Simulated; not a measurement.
Minus the highest occupied eigenvalue as an estimate of the ionisation energy, Te20+ to Te39+. The LB94 potential has the -1/r tail that LDA and GGA lack but no energy functional. All-electron calculation, non-relativistic Kohn-Sham, LB94 model potential, spin-polarised, spherical densities, point nucleus; open shells are filled with parallel spins first (spin-orbit coupling, left out, can overturn this in heavy ions); relativity is left out, which matters for an element this heavy. Program: a radial shooting solver on a logarithmic mesh with Libxc functionals.

Te20+: configuration [Ar] 3d10 4s2 4p2; HOMO 4p up; -e(HOMO) (eV) 588.82; <r> (bohr) 0.712; IE, NIST (eV) 599; kind theory
Te21+: configuration [Ar] 3d10 4s2 4p1; HOMO 4p up; -e(HOMO) (eV) 621.37; <r> (bohr) 0.703; IE, NIST (eV) 633; kind theory
Te22+: configuration [Ar] 3d10 4s2; HOMO 4s; -e(HOMO) (eV) 699.40; <r> (bohr) 0.687; IE, NIST (eV) 709; kind theory
Te23+: configuration [Ar] 3d10 4s1; HOMO 4s up; -e(HOMO) (eV) 734.14; <r> (bohr) 0.680; IE, NIST (eV) 746.1; kind semi-emp.
Te24+: configuration [Ar] 3d10; HOMO 3d; -e(HOMO) (eV) 1302.4; <r> (bohr) 0.288; IE, NIST (eV) 1304; kind theory
Te25+: configuration [Ar] 3d9; HOMO 3d down; -e(HOMO) (eV) 1377.5; <r> (bohr) 0.285; IE, NIST (eV) 1377; kind theory
Te26+: configuration [Ar] 3d8; HOMO 3d down; -e(HOMO) (eV) 1453.9; <r> (bohr) 0.281; IE, NIST (eV) 1455; kind theory
Te27+: configuration [Ar] 3d7; HOMO 3d down; -e(HOMO) (eV) 1531.7; <r> (bohr) 0.277; IE, NIST (eV) 1538; kind theory
Te28+: configuration [Ar] 3d6; HOMO 3d down; -e(HOMO) (eV) 1610.7; <r> (bohr) 0.274; IE, NIST (eV) 1618; kind theory
Te29+: configuration [Ar] 3d5; HOMO 3d up; -e(HOMO) (eV) 1708.3; <r> (bohr) 0.270; IE, NIST (eV) 1707; kind theory
Te30+: configuration [Ar] 3d4; HOMO 3d up; -e(HOMO) (eV) 1791.4; <r> (bohr) 0.267; IE, NIST (eV) 1803; kind theory
Te31+: configuration [Ar] 3d3; HOMO 3d up; -e(HOMO) (eV) 1875.9; <r> (bohr) 0.264; IE, NIST (eV) 1889; kind theory
Te32+: configuration [Ar] 3d2; HOMO 3d up; -e(HOMO) (eV) 1961.6; <r> (bohr) 0.261; IE, NIST (eV) 1979; kind theory
Te33+: configuration [Ar] 3d1; HOMO 3d up; -e(HOMO) (eV) 2048.4; <r> (bohr) 0.258; IE, NIST (eV) 2066; kind theory
Te34+: configuration [Ar]; HOMO 3p; -e(HOMO) (eV) 2290.7; <r> (bohr) 0.292; IE, NIST (eV) 2309; kind theory
Te35+: configuration [Ne] 3s2 3p5; HOMO 3p down; -e(HOMO) (eV) 2368.5; <r> (bohr) 0.290; IE, NIST (eV) 2386; kind theory
Te36+: configuration [Ne] 3s2 3p4; HOMO 3p down; -e(HOMO) (eV) 2446.8; <r> (bohr) 0.288; IE, NIST (eV) 2472; kind theory
Te37+: configuration [Ne] 3s2 3p3; HOMO 3p up; -e(HOMO) (eV) 2538.4; <r> (bohr) 0.286; IE, NIST (eV) 2552; kind theory
Te38+: configuration [Ne] 3s2 3p2; HOMO 3p up; -e(HOMO) (eV) 2618.8; <r> (bohr) 0.284; IE, NIST (eV) 2700; kind theory
Te39+: configuration [Ne] 3s2 3p1; HOMO 3p up; -e(HOMO) (eV) 2699.7; <r> (bohr) 0.281; IE, NIST (eV) 2788; kind theory

Reference values: NIST Atomic Spectra Database (exp. = measured, semi-emp. = semi-empirical, theory = theoretical value adopted there). Relativity is left out here, which matters for elements this heavy. Open shells are spherical and high-spin; term and fine-structure splittings are not resolved. For the highly charged ions the gap to NIST does not measure LB94 alone. Relativity, which these runs lack, binds the s electron of Te23+ more strongly by about 7 eV (Dirac minus Schroedinger energy of a one-electron ion with the same level; inner penetration adds to it), while NIST minus -e(HOMO) is 11.979 eV. Steps in the NIST column where removal passes from j = l + 1/2 to j = l - 1/2 have no counterpart in these runs.

Timing: 20 timed runs behind this took 0.09 to 0.15 s of wall time each (median 0.11 s), on one thread (processor not recorded).
